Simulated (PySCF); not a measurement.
Work out the structure from these simulated measurements.

Formula: CH3GeNO.

- Rotational structure: rotational constants A, B, C: 77.875, 1.672, 1.672 GHz [PBE0-D3(BJ)/def2-SVP]
- 13C NMR: chemical shifts (computed TMS as zero) by class: 126.9 (1 C) ppm [GIAO B3LYP/pcSseg-1 (pcSseg-2 on Ge)]
- XPS: C1s 294.6, N1s 405.2, O1s 539.0 eV [ΔSCF SCAN, pcX-2 on the ionised atom, pcseg-1 elsewhere, spin-free X2C]
- NMR, other nuclei: isotropic shieldings of nuclei other than C and H, by class: 240 (1 N), 197 (1 O), 1474 (1 Ge) ppm [GIAO B3LYP/pcSseg-1 (pcSseg-2 on Ge)]
- Couplings: largest of the computed one-bond spin–spin couplings (means over like bonds): 15N–13C -59.8, 17O–13C +22.3 Hz [PBE/pcJ-1 (pcSseg-1 on Ge)]
- UV, strongest line: among the 15 lowest singlet transitions: S10 at 8.80 eV (141 nm, f = 0.414) [TDDFT CAM-B3LYP/def2-SVPD]
- Dipole: 3.32 D [CAM-B3LYP/def2-SVPD]
- Triplet: lowest triplet excitation (Tamm–Dancoff): 6.64 eV [TDA CAM-B3LYP/def2-SVPD]
- UV, first state: lowest singlet excitation: 7.25 eV (171 nm, f = 0.001 summed over 2 states within 0.01 eV) [TDDFT CAM-B3LYP/def2-SVPD]

Gas-phase values; electronic properties from PySCF, density fitting. Levels stand in brackets. Geometry: PBE0-D3(BJ)/def2-SVP; no solvent, vibrations or thermal averaging. Relativistic effects, spin–orbit coupling among them, are left out (core-ionisation runs apart) although an element past zinc is present. NMR values are class means; diastereotopic atoms form classes of their own.

**Question.** Give a SMILES that accounts for the data.

**Answer.** The one carbon: carbon bonded to N and O (126.9 ppm). The other shieldings belong to: 240 ppm, nitrogen bonded to C and Ge; 197 ppm, oxygen bonded to C; 1474 ppm, germanium bonded to N and 3 H. The couplings run between: -59.8 Hz, nitrogen bonded to C and Ge and carbon bonded to N and O; +22.3 Hz, oxygen bonded to C and carbon bonded to N and O. The core levels belong to: C1s 294.6 eV, carbon bonded to N and O; N1s 405.2 eV, nitrogen bonded to C and Ge; O1s 539.0 eV, oxygen bonded to C. No core level of Ge was computed. The optimised geometry has point group C3v and is a prolate symmetric top. Structure: Ge(NCO)H3 (`[H][Ge]([H])([H])[N]=C=O`). The assignments are read from this structure; whether some other isomer fits the data as well wasn't checked.

Cost: 5 timed runs behind this (inputs of 7 atoms) needed 5.9 to 12 s of wall time each (median 9 s), on one thread (processor not recorded). Of these: B3LYP/pcSseg-1 Ge:pcSseg-2 NMR shielding, 5.9 s; TDDFT CAM-B3LYP/def2-SVPD, 9 s; PBE0-D3(BJ)/def2-SVP geometry optimisation, 9.6 s; PBE/pcJ-1 Ge:pcSseg-1 indirect spin-spin coupling, 12 s. This isn't a like-for-like benchmark.
